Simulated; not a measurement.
Results of a calculation; reference values are marked as such.
Ac I, 89 electrons, occupied as [Rn] 6d2 7s1 (not the ground configuration). Code: a radial shooting solver on a logarithmic mesh with Libxc functionals. Model: scalar-relativistic Kohn-Sham, PBE, spin-polarised, spherical densities, finite nucleus; open shells are filled with parallel spins first (spin-orbit coupling, left out, can overturn this in heavy ions); Fermi nuclear charge, rms radius 5.6697 fm.

Unscreened Slater integrals over Kohn-Sham orbitals (cm^-1). They are taken over the spin-up orbitals.

F0(6d,6d): 54859
F2(6d,6d): 27882
F4(6d,6d): 18124
F0(6d,7s): 49046
G2(6d,7s): 20607
F0(6d,6p): 67512
F2(6d,6p): 28548
G1(6d,6p): 28615
G3(6d,6p): 17772
F0(6d,6s): 69855
G2(6d,6s): 12681
F0(7s,7s): 45630
F0(7s,6p): 56110
G1(7s,6p): 5513.9
F0(7s,6s): 57396
G0(7s,6s): 2241.6
F0(6p,6p): 98940
F2(6p,6p): 53903
F0(6p,6s): 108470
G1(6p,6s): 67475
F0(6s,6s): 122750

Derived for the open shells (J is the average intra-shell exchange parameter used in DFT+U). 6d: Racah B = F2/49 - 5 F4/441 = 363.5 cm^-1, C = 35 F4/441 = 1438 cm^-1, C/B = 3.96, F4/F2 = 0.650, J = (F2 + F4)/14 = 3286 cm^-1.

The calculation behind this needed 0.34 s (wall time) on one thread (processor not recorded).
